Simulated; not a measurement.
`CC#[N+][Ga-]([Cl])([Cl])[Cl]` from Hartree–Fock to CCSD(T)

```xyz
10

C     0.914    0.662   -1.970
C     0.332    0.245   -0.720
N    -0.129   -0.086    0.271
Ga   -0.958   -0.694    2.064
Cl    0.759   -0.569    3.350
Cl   -1.629   -2.666    1.535
Cl   -2.474    0.806    2.326
H     0.981    1.751   -1.995
H     1.913    0.234   -2.066
H     0.290    0.316   -2.795
```

Charge 0, multiplicity 1. Correlated methods include outer-core shells of Ga, which these sets cover unevenly. Scalar relativity is left out up to krypton. The geometry is a stationary point of PBE0-D4/def2-TZVP. Frozen core, restricted reference, the Gaussian-basis code of the program.

| basis | HF (Eh) | MP2 corr. |
| --- | --- | --- |
| def2-SVP | -3433.10938 | -1.01960 |
| def2-TZVPP | -3433.98213 | -1.29046 |
| def2-QZVPP | -3434.06506 | -1.62998 |

Problem. Estimate the CCSD correlation energy and the (T) correction in each basis where they were run (hartree).

Solution. 
```csv
basis,CCSD corr.,(T)
def2-SVP,-1.06169,-0.03215
```

Wall times of runs on this molecule (10 atoms): PBE0-D4/def2-SVP single point, 0.85 s; MP2/def2-TZVPP single point, 2.9 s; MP2/def2-QZVPP single point, 16 s; PBE0-D4/def2-TZVP vibrational analysis, 2.4 min. They ran on 4 threads of AMD EPYC 9R45. The hosts were shared with other jobs. The program was a development build.
